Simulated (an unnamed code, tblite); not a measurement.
Removing and adding an electron: CrCl octafluoroporphyrin (C₂₀H₄ClCrF₈N₄). Total charge 0; quartet. Geometry: PBE-D4/def2-SVP. The unnamed code, gas phase; energy differences of separate SCF runs; the oxidised species was run as a quintet alone; the reduced species was run as a triplet alone.

```xyz
38

F     2.8619   -4.1552    2.1400
C     2.3781   -3.3619    1.1893
C     2.5538   -3.4384   -0.1709
F     3.2513   -4.3244   -0.8749
C     1.8233   -2.3348   -0.7515
C     1.7533   -2.0814   -2.1196
C     1.0540   -1.0160   -2.6826
N     0.3309   -0.0606   -1.9958
C    -0.2077    0.7841   -2.9465
C    -1.0263    1.8844   -2.7012
C    -1.4231    2.2953   -1.4305
N    -1.0812    1.6949   -0.2348
C    -1.7066    2.4181    0.7619
C    -1.6504    2.1550    2.1288
C    -0.9359    1.1006    2.6930
N    -0.1866    0.1636    2.0087
C     0.3261   -0.6994    2.9570
C     1.1301   -1.8102    2.7105
C     1.5401   -2.2117    1.4410
N     1.2250   -1.5921    0.2475
C    -0.0933   -0.2833    4.2761
F     0.2532   -0.9027    5.4000
C    -0.8764    0.8334    4.1119
F    -1.4824    1.5717    5.0365
C    -2.4449    3.5162    0.1806
F    -3.1389    4.4047    0.8848
C    -2.2686    3.4402   -1.1796
F    -2.7486    4.2361   -2.1300
C     0.2054    0.3633   -4.2661
F    -0.1369    0.9868   -5.3891
C     0.9880   -0.7536   -4.1022
F     1.5980   -1.4891   -5.0264
H     2.2839   -2.7642   -2.7972
H    -1.3811    2.4647   -3.5638
H    -2.2037    2.8215    2.8045
H     1.4621   -2.4065    3.5713
Cr   -0.1238   -0.0887   -0.0111
Cl   -1.9021   -1.3605   -0.1696
```

The xTB rows come from tblite. Single mean-field runs in def2-SVP are fitted with def2-universal-jkfit. HOMO above LUMO, or a gap near zero within one spin, warns that the state may not be the lowest or that an electron is smeared out.

(1) Estimate orbital energies and vertical ionisation energies and electron affinities at: GFN1-xTB; GFN2-xTB; PBE-D4/def2-SVP; revPBE-D4/def2-SVP; BLYP-D4/def2-SVP; r2SCAN-D4/def2-SVP; PBE0-D4/def2-SVP; ωB97M-V/def2-SVP.

## Answers

(1) 
```csv
level,−HOMO (eV),vertical IE (eV),−LUMO (eV),vertical EA (eV),HOMO–LUMO gap (eV),IE − EA (eV),remarks
GFN1-xTB,–,13.82,–,9.45,–,4.37,–
GFN2-xTB,–,13.26,–,8.53,–,4.73,–
PBE-D4/def2-SVP,5.77,7.60,3.76,–,2.00,–,"gap within one spin near zero (+1 quintet), lower spin may lie lower (+1 quintet)"
revPBE-D4/def2-SVP,5.69,7.60,3.68,–,2.01,–,"gap within one spin near zero (+1 quintet), lower spin may lie lower (+1 quintet)"
BLYP-D4/def2-SVP,5.51,7.40,3.54,–,1.97,–,"gap within one spin near zero (+1 quintet), lower spin may lie lower (+1 quintet)"
r2SCAN-D4/def2-SVP,6.04,7.79,3.88,–,2.15,–,–
PBE0-D4/def2-SVP,6.60,7.93,3.44,–,3.16,–,–
ωB97M-V/def2-SVP,7.93,7.65,2.02,–,5.91,–,spin-contaminated (⟨S²⟩ 6.18) (+1 quintet)
```

Run but left out: PBE-D4/def2-SVP, revPBE-D4/def2-SVP, BLYP-D4/def2-SVP, r2SCAN-D4/def2-SVP, PBE0-D4/def2-SVP, ωB97M-V/def2-SVP (charge -1 triplet: ⟨S²⟩ 2.75 to 3.06, where a pure state has 2.00).   HOMO and LUMO are the levels of the spin that leaves or enters (xTB has no such levels and no spin-polarisation term). Other spin states of the ions may lie lower, which would lower the ionisation energy or raise the affinity. Raw xTB energy differences between charge states are shifted by several eV; the methods need an empirical correction for them.

Wall-clock times with 38 atoms in the input: BLYP-D4/def2-SVP single point in the unnamed code (2 runs), 6 to 9 s each on one NVIDIA H100 GPU, with 2 threads; PBE-D4/def2-SVP single point in the unnamed code (2 runs), 6.5 to 8.5 s each on one NVIDIA H100 GPU, with 2 threads; revPBE-D4/def2-SVP single point in the unnamed code (2 runs), 8 to 8.5 s each on one NVIDIA H100 GPU, with 2 threads; r2SCAN-D4/def2-SVP single point in the unnamed code (2 runs), 9 to 12 s each on one NVIDIA H100 GPU, with 2 threads; PBE0-D4/def2-SVP single point in the unnamed code (2 runs), 12 s each on one NVIDIA H100 GPU, with 2 threads; wB97M-V/def2-SVP single point in the unnamed code (2 runs), 20 to 23 s each on one NVIDIA H100 GPU, with 2 threads. They ran on 2 threads of AMD EPYC 7R13, plus one NVIDIA H100 GPU. The times give a sense of scale, and aren't a controlled comparison. The hosts and some GPUs were shared with other jobs. The unnamed code was a development build.
